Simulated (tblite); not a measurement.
Isomers of C3H10FPSi2. Level: GFN2-xTB in tblite, geometry and Hessian alike; calculated harmonic values, unscaled, isolated species. The method is semi-empirical: single wavenumbers can be off by several per cent or more. Modes of hydrogen on phosphorus and silicon can be 10 to 20 % off. One conformer each.

Electronic energies: GFN2-xTB at the same geometries; isomer energies are rough at this level and their order can be wrong.

| SMILES | electronic energy, lowest = 0 (kcal/mol) |
| --- | --- |
| F[SiH2]P[SiH2]C1CC1 | 0.0 |
| C=C(C)[Si@H](F)[SiH2]P | 16.8 |
| F[Si@@H]([SiH2]P)C1CC1 | 13.7 |

How do GFN2-xTB zero-point energies change the relative energies?

| SMILES | ZPE (kcal/mol) | of it from modes above 1550 cm⁻¹ | electronic (kcal/mol) | with ZPE, lowest = 0 (kcal/mol) | lowest mode (cm⁻¹) | rings |
| --- | --- | --- | --- | --- | --- | --- |
| F[SiH2]P[SiH2]C1CC1 | 72.9 | 38.1 | 0.0 | 0.0 | 12 | 1 |
| F[Si@@H]([SiH2]P)C1CC1 | 72.8 | 38.1 | 13.7 | 13.5 | 11i | 1 |
| C=C(C)[Si@H](F)[SiH2]P | 71.6 | 40.3 | 16.8 | 15.5 | 17i | 0 |

The zero-point energies span 1.3 kcal/mol, from `C=C(C)[Si@H](F)[SiH2]P` to `F[SiH2]P[SiH2]C1CC1`. Slightly imaginary modes are left out of the zero-point energy: `F[Si@@H]([SiH2]P)C1CC1` 10.9i cm⁻¹ and `C=C(C)[Si@H](F)[SiH2]P` 17.0i cm⁻¹. The order is unchanged.

Timing: 3 timed runs behind this (GFN2-xTB harmonic vibrations; inputs of 17 atoms) took 0.83 to 1.2 s of wall time each, on one thread of Arm Neoverse N1 or Intel Xeon Platinum 8488C. The hosts were shared, so the times are rough.
